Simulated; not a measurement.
Reactions of `[SiH3]OC[SiH2]S`.

Isolated molecules relaxed with PBE0-D4/def2-TZVP; ΔE leaves out vibrations. CCSD(T)/CBS is the MP2 limit (def2-TZVPP, def2-QZVPP) plus CCSD(T) − MP2 in def2-TZVPP, frozen cores. This one scheme is used for every species. DFT in def2-TZVPP. B3LYP here is the variant with VWN-RPA as its local correlation; programs differ in this. For Se outer-core shells are correlated without core-valence functions, which leaves a few kJ/mol of doubt a bond. Scalar relativity is left out up to krypton. Each species was taken in one conformer, which may not be the lowest.

```csv
reaction,B2PLYP (kJ/mol),HF/CBS(def2) (kJ/mol),B3LYP-D4 (kJ/mol)
`[SiH3]OC[SiH2]S` → `C[Si](O)([SiH3])S`,-122,-102,-124
`[SiH3]OC[SiH2]S` → `CO[SiH2]S[SiH3]`,-85,-85,-85
`[SiH3]OC[SiH2]S` + CH₄ → `CCO[SiH3]` + `[SiH3]S`,24,11,30
`[SiH3]OC[SiH2]S` + HCl → `[SiH3]OC[SiH2]Cl` + H₂S,-41,-52,-38
`[SiH3]OC[SiH2]S` → `[SiH3]OC([SiH3])S`,98,109,94
`[SiH3]OC[SiH2]S` + `N[SiH2][SeH]` → `N[SiH2][Se][SiH3]` + `OC[SiH2]S`,28,40,26
`[SiH3]OC[SiH2]S` + `BC(B)C` → `BC(C)[SiH2]S` + `BCO[SiH3]`,-3,1,-4
`[SiH3]OC[SiH2]S` + `CNC` → `CN(C)[SiH3]` + `OC[SiH2]S`,47,56,45
`[SiH3]OC[SiH2]S` → `CO[SiH3]` + `[SiH]S`,141,137,144
`[SiH3]OC[SiH2]S` + `CS[SiH3]` → `CS[SiH2][SiH2]S` + `CO[SiH3]`,-12,2,-20
```

Q: Give the CCSD(T)/CBS values in the same order. (Estimate.)

A: Computed: -130, -88, 26, -38, 96, 20, -4, 44, 152, -18 kJ/mol.

Largest T1 diagnostic: 0.016, for `[SiH]S`.

Wall times of runs on species here (2 to 14 atoms): PBE0-D4/def2-TZVPP single point (22 runs), 0.2 to 10 s each; CCSD(T)/def2-TZVPP single point (22 runs), 0.25 s to 15 min each. They ran on 2 to 4 threads of various Arm Neoverse and Intel Xeon processors (where recorded). Some hosts were shared, and the program was a development build.
